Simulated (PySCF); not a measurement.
## Ra: excitation energy

Ra [Rn] 7s2 (1S) → Ra [Rn] 7s1 7p1 (3P), as a difference of total energies. All numbers are calculated (PySCF 2.14, scalar relativity by spin-free X2C-1e, in aug-cc-pVTZ-X2C (10s9p7d4f, 100 functions)). Correlated levels: valence: [Rn] frozen. The calculations carry no spin-orbit coupling.

```csv
method,excitation energy (eV)
UHF,1.096
LDA,2.020
PBE,1.843
PBE0,1.744
r2SCAN,1.578
B3LYP,1.967
r2SCAN0,1.617
MP2 (valence),1.477
SCS-MP2 (valence),1.590
```

**Question.** How much does correlation contribute at MP2 (valence)?

**Answer.** 1.477 − (1.096) = 0.381 eV, measured against UHF.

Errors of the correlated levels include the incompleteness of this basis and the frozen core.

For comparison: 1.908 eV (measured; NIST levels, between the centres of gravity of the two terms).
